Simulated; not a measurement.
Reactions of `O[SiH](O)N[SiH2]F`.

Computed with an electronic-structure code on PBE0-D4/def2-TZVP structures; ΔE is electronic, products minus reactants. CCSD(T)/CBS adds triple-zeta CCSD(T) − MP2 to the extrapolated MP2 energy (def2 sets, frozen cores). This one scheme is used for every species. DFT in def2-TZVPP. For Br outer-core shells are correlated without core-valence functions, which leaves a few kJ/mol of doubt a bond. Scalar relativity is left out up to krypton. One conformer a species, not always the lowest.

```json
{"reaction": "`O[SiH](O)N[SiH2]F` + HBr → `O[SiH](O)Br` + `N[SiH2]F`", "r2SCAN-D4 (kcal/mol)": "-7.5", "PBE-D4 (kcal/mol)": "-8.1", "HF/CBS(def2) (kcal/mol)": "-7.7"}
{"reaction": "`O[SiH](O)N[SiH2]F` + `CO[SiH2]N` → `CO[SiH2]N[SiH2]F` + `N[SiH](O)O`", "r2SCAN-D4 (kcal/mol)": "1.1", "PBE-D4 (kcal/mol)": "1.1", "HF/CBS(def2) (kcal/mol)": "-0.2"}
{"reaction": "`O[SiH](O)N[SiH2]F` + H₂O → `O[SiH2]N[SiH](O)O` + H–F", "r2SCAN-D4 (kcal/mol)": "10.0", "PBE-D4 (kcal/mol)": "9.3", "HF/CBS(def2) (kcal/mol)": "12.3"}
{"reaction": "`O[SiH](O)N[SiH2]F` + NH₃ → `N[SiH](O)O` + `N[SiH2]F`", "r2SCAN-D4 (kcal/mol)": "2.1", "PBE-D4 (kcal/mol)": "2.0", "HF/CBS(def2) (kcal/mol)": "0.5"}
{"reaction": "`O[SiH](O)N[SiH2]F` + `OB(S)Cl` → `O[SiH2]N[SiH](O)O` + `FB(S)Cl`", "r2SCAN-D4 (kcal/mol)": "8.1", "PBE-D4 (kcal/mol)": "8.1", "HF/CBS(def2) (kcal/mol)": "9.6"}
{"reaction": "`O[SiH](O)N[SiH2]F` + ethane → `CC[SiH2]F` + `N[SiH](O)O`", "r2SCAN-D4 (kcal/mol)": "19.8", "PBE-D4 (kcal/mol)": "18.2", "HF/CBS(def2) (kcal/mol)": "21.4"}
```

(1) Give the CCSD(T)/CBS values in the same order. (Best estimate.)

Largest T1 diagnostic: 0.012, for `FB(S)Cl`.

Answers

(1) Computed: -6.8, 0.6, 9.9, 2.2, 9.1, 19.7 kcal/mol.

Wall-clock times of runs on species here (2 to 14 atoms): PBE0-D4/def2-TZVPP single point (15 runs), 0.15 to 14 s each on 2 threads, plus one NVIDIA H100 GPU for 3 of the runs; PBE0-D4/def2-TZVP vibrational analysis (12 runs), 0.8 s to 2.4 min each on 2 threads, plus one NVIDIA H100 GPU for 2 of the runs. The processor was AMD EPYC 7R13 (where recorded). Some hosts and some GPUs were shared, so the times are rough. The program was a development build.
